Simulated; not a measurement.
The gradient vanishes at this geometry of [C2H7Si]+ (point group Cs).

```xyz
10

C     -1.6023     0.1787     0.2907
Si    -0.0270    -0.6230    -0.1662
C      1.5838     0.2336    -0.1751
H     -1.7722     1.0530    -0.3642
H     -2.4590    -0.5041     0.2279
H     -1.5224     0.5837     1.3163
H     -0.0305    -2.0578    -0.5580
H      2.0237     0.1579    -1.1871
H      2.2823    -0.3086     0.4892
H      1.5232     1.2866     0.1267
```
Charge +1, spin multiplicity 1.

**Question.** Minimum or saddle, according to PBE/def2-TZVP, restricted?

**Answer.** First-order saddle, 70i cm⁻¹. Vibrational wavenumbers (cm⁻¹): 70i, 75, 213, 394, 597, 613, 672, 776, 800, 851, 915, 1228 (the lowest ones). The lowest imaginary mode moves mainly H6, H4, H5. Stepping along it and relaxing lowers the energy by 0.20 kcal/mol: the bonds are kept (that point against this one: another conformation, C–Si–C–H torsions 0/1/122/123/124° against 0/57/58/122/123/180°), and the point group is then C2v (minimum).
